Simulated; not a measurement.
Computed with an electronic-structure code on PBE0-D4/def2-TZVP structures; ΔE is electronic, products minus reactants. CCSD(T)/CBS is the MP2 limit (def2-TZVPP, def2-QZVPP) plus CCSD(T) − MP2 in def2-TZVPP, frozen cores. This one scheme is used for every species. DFT in def2-TZVPP. B3LYP here is the variant with VWN-RPA as its local correlation; programs differ in this. For As outer-core shells are correlated without core-valence functions, which leaves a few kJ/mol of doubt a bond. Scalar relativity is left out up to krypton. Each species was taken in one conformer, which may not be the lowest.

`C[AsH]C[SiH3]` + H₂ → `[SiH3]C[AsH2]` + CH₄  (hydrogenolysis of the As–C bond)

`C[AsH]C[SiH3]`:

Cartesian coordinates in Å:
```
C 1.630 -0.799 -1.562
As 0.732 -1.093 0.165
C -0.772 0.165 -0.081
Si -1.502 0.745 1.540
H 1.744 0.262 -1.783
H 2.612 -1.273 -1.538
H 1.036 -1.271 -2.345
H 1.605 -0.114 0.948
H -0.446 1.026 -0.670
H -1.538 -0.364 -0.655
H -2.725 1.562 1.311
H -1.867 -0.420 2.392
H -0.510 1.574 2.277
```

H₂:

Z-matrix (Å, degrees):
```
H
H 1 0.746
```

`[SiH3]C[AsH2]`:

Cartesian coordinates in Å:
```
Si 0.432 -0.502 1.048
C 0.596 0.064 -0.724
As -1.056 0.849 -1.485
H 1.706 -1.080 1.562
H -0.628 -1.539 1.147
H 0.058 0.651 1.910
H 1.377 0.822 -0.822
H 0.877 -0.767 -1.376
H -1.369 1.741 -0.287
H -1.995 -0.238 -0.971
```

CH₄:

```xyz
5

C     0.000    0.000    0.000
H     0.053    0.725    0.811
H     0.244    0.490   -0.942
H    -1.008   -0.411   -0.055
H     0.711   -0.805    0.186
```

| level | ΔE (kcal/mol) |
| --- | --- |
| PBE-D4 | -12.8 |
| B3LYP-D4 | -13.8 |
| CAM-B3LYP-D4 | -14.6 |
| CAM-B3LYP | -15.7 |

What does CCSD(T)/CBS give? (Estimate.)

The program gave: -12.7 kcal/mol. The listed levels differ from it by -0.1, -1.1, -1.9, -3.0 kcal/mol.

Largest T1 diagnostic among the species: 0.011.

The D4 term adds +2.0 kcal/mol with B3LYP and +1.1 kcal/mol with PBE0; it sums over pairs of atoms, weighted by their polarisabilities, and B3LYP, whose exchange is more repulsive, gets the larger term. At CCSD(T), def2-SVP lies −3.9 kcal/mol from the extrapolated value and def2-TZVPP −0.0 kcal/mol.

CCSD(T)/CBS has its own doubt, a few kJ/mol and more with outer-core shells, so smaller differences from it don't rank the levels.

Wall times of runs on species here (2 to 13 atoms): PBE-D4/def2-TZVPP single point (4 runs), 0.1 to 4.3 s each; PBE0-D4/def2-TZVPP single point (4 runs), 0.05 to 6 s each; CCSD(T)/def2-SVP single point (4 runs), 0.1 to 11 s each; B3LYP-D4/def2-TZVPP single point (4 runs), 0.1 to 9.1 s each; MP2/def2-QZVPP single point (2 runs), 28 to 45 s each; PBE0-D4/def2-TZVP vibrational analysis (4 runs), 0.15 s to 3.7 min each. They ran on 2 to 4 threads of Arm Neoverse V1 or virtual AMD Turin (where recorded). Some hosts were shared with other jobs. The program was a development build.
